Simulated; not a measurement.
Reactions of CH6FGeIn, SMILES `[CH3][In]([F])[GeH3]`.

Calculated with an electronic-structure code (gas phase, PBE0-D4/def2-TZVP geometries, no zero-point term in ΔE). CBS: MP2 limit from def2 TZ/QZ plus the TZ coupled-cluster correction, frozen cores. This one scheme is used for every species, atoms too. DFT in def2-TZVPP. B3LYP here is the variant with VWN-RPA as its local correlation; programs differ in this. No spin–orbit coupling; open shells (•) take unrestricted orbitals. Spin–orbit coupling would lower the free atoms: a little for C, F; clearly for Ge; strongly for In. Elements past krypton have def2 core potentials. Bonds to Ge, In, Se, Sn are less sure, by a few kJ/mol each and by 10 to 20 or more in all where they break to atoms, as the def2 sets lack core-valence functions. Scalar relativity is left out up to krypton. Each species was taken in one conformer, which may not be the lowest. Close contacts that the SMILES don't draw, and that count in the energies: O···In 2.38 Å in `[CH3][In]([F])[O][Si](O)(O)O`.

```json
{"reaction": "`[CH3][In]([F])[GeH3]` + HCl → `[CH3][In]([F])[Cl]` + GeH₄", "ωB97M-V (kJ/mol)": "-65", "B2PLYP (kJ/mol)": "-66", "B3LYP-D4 (kJ/mol)": "-63"}
{"reaction": "`[CH3][In]([F])[GeH3]` + `C[O][SnH2][SeH]` → `C[O][SnH2][Se]C` + `[F][InH][GeH3]`", "ωB97M-V (kJ/mol)": "39", "B2PLYP (kJ/mol)": "43", "B3LYP-D4 (kJ/mol)": "37"}
{"reaction": "`[CH3][In]([F])[GeH3]` + H–F → `[CH3][In]([F])[F]` + GeH₄", "ωB97M-V (kJ/mol)": "-10", "B2PLYP (kJ/mol)": "-13", "B3LYP-D4 (kJ/mol)": "-9"}
{"reaction": "`[CH3][In]([F])[GeH3]` + `C[NH][In]([Cl])[Cl]` → `[F][InH][GeH3]` + `C[N](C)[In]([Cl])[Cl]`", "ωB97M-V (kJ/mol)": "56", "B2PLYP (kJ/mol)": "60", "B3LYP-D4 (kJ/mol)": "54"}
{"reaction": "`[CH3][In]([F])[GeH3]` + `O[SiH3]` → `[CH3][In]([F])[O][SiH3]` + GeH₄", "ωB97M-V (kJ/mol)": "10", "B2PLYP (kJ/mol)": "7", "B3LYP-D4 (kJ/mol)": "11"}
{"reaction": "`[CH3][In]([F])[GeH3]` → `[CH2]` (triplet) + `[F][InH][GeH3]`", "ωB97M-V (kJ/mol)": "467", "B2PLYP (kJ/mol)": "460", "B3LYP-D4 (kJ/mol)": "458"}
{"reaction": "`[CH3][In]([F])[GeH3]` + `O[Si](O)(O)O` → `[CH3][In]([F])[O][Si](O)(O)O` + GeH₄", "ωB97M-V (kJ/mol)": "-23", "B2PLYP (kJ/mol)": "-15", "B3LYP-D4 (kJ/mol)": "-11"}
{"reaction": "`[CH3][In]([F])[GeH3]` + H₂O → `[CH3][In]([OH])[F]` + GeH₄", "ωB97M-V (kJ/mol)": "30", "B2PLYP (kJ/mol)": "25", "B3LYP-D4 (kJ/mol)": "31"}
{"reaction": "`[CH3][In]([F])[GeH3]` + `[CH3][GeH]([F])[SeH]` → `[CH3][In]([F])[SeH]` + `[CH3][GeH]([F])[GeH3]`", "ωB97M-V (kJ/mol)": "-17", "B2PLYP (kJ/mol)": "-18", "B3LYP-D4 (kJ/mol)": "-18"}
{"reaction": "`[CH3][In]([F])[GeH3]` → C• + F• + Ge• + 6 H• + In•", "ωB97M-V (kJ/mol)": "2999", "B2PLYP (kJ/mol)": "2962", "B3LYP-D4 (kJ/mol)": "2982"}
```

Task: Give the CCSD(T)/CBS values in the same order. (Best estimate.)

Result: Computed: -62, 43, -3, 59, 4, 471, -29, 30, -19, 3030 kJ/mol.

Largest T1 diagnostic: 0.016, for `[CH3][In]([OH])[F]`.

Wall times of runs on species here (2 to 14 atoms): PBE0-D4/def2-TZVPP single point (21 runs), 0.15 to 10 s each on 2 to 4 threads, plus one NVIDIA H100 GPU for 3 of the runs; B97M-V/def2-TZVPP single point (19 runs), 0.45 to 21 s each on 2 to 4 threads, plus one NVIDIA H100 GPU for 2 of the runs; wB97M-V/def2-TZVPP single point (21 runs), 0.55 to 29 s each on 2 to 4 threads, plus one NVIDIA H100 GPU for 3 of the runs; PBE0-D4/def2-TZVP vibrational analysis (19 runs), 0.8 s to 7.6 min each on 2 to 4 threads, plus one NVIDIA H100 GPU for 3 of the runs. They ran on various AMD EPYC and Arm Neoverse processors (where recorded). Some hosts and some GPUs were shared with other jobs. The program was a development build.
